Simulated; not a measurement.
PBE against B3LYP (VWN5) for C3H8ClSi (SMILES [CH2][Si](C)(C)Cl), multiplicity 2. Each level is taken at its own relaxed geometries (where no basis is named, def2-TZVP; DFT functionals carry a dispersion term only where D3 is named).

The structure compared is the lowest at B3LYP (VWN5) among those that both levels reach and that pass the checks made (modes over 15 cm⁻¹, clear bonding, no singlet with degenerate open orbitals and, where defined, T1 under 0.022 for singlets or 0.03 for open shells and <S²> within 0.1 of the pure value). Its geometry at B3LYP (VWN5):

```xyz
13

C     -0.5680     1.8081    -0.1193
Si     0.0354     0.1386     0.3729
C      1.6391    -0.2830    -0.4897
C     -1.2828    -1.1609     0.1140
Cl     0.4439     0.1974     2.4351
H      0.1005     2.6097    -0.4164
H     -1.6133     2.0944    -0.0626
H      2.3977     0.4791    -0.3000
H      2.0300    -1.2407    -0.1400
H      1.4877    -0.3502    -1.5704
H     -0.9462    -2.1353     0.4742
H     -2.1982    -0.9024     0.6501
H     -1.5259    -1.2550    -0.9479
```
Charge 0, spin multiplicity 2.

| quantity | PBE | B3LYP (VWN5) | PBE − B3LYP (VWN5) |
|---|---|---|---|
| mean Cl–Si bond (Å) | 2.105 | 2.103 | +0.001 |
| mean C–H bond (Å) | 1.098 | 1.091 | +0.008 |
| mean C–Si bond (Å) | 1.864 | 1.860 | +0.004 |
| highest mode (cm⁻¹) | 3151 | 3206 | -56 |
| harmonic zero-point energy (kcal/mol) | 60.26 | 61.81 | -1.55 |

The ab initio and DFT runs are unrestricted. Only some starts were tried; other isomers or loose complexes may lie lower. Modes are matched by rank, not by symmetry. 

B3LYP (VWN5) is itself an approximate functional, so these are differences between two approximations. Differences are taken before rounding.
Like structures have the same bonds, angles within 12° and torsions within 30°; open shells and d-metal species must also agree within 0.045 Å and 12 % in the top mode, and such a diatomic may not be both longer by over 0.015 Å and stiffer by over 3 % at one level, to screen out the grossest mismatches of electronic state.
Bonds are judged by distance (1.2 times the sum of covalent radii, 1.32 for bridging hydrogen, 1.5 where pieces are held stiffly; atoms across a flat four-ring of two O, N, S or halogen bridges, and doubly bridged s-block atoms, are not joined).
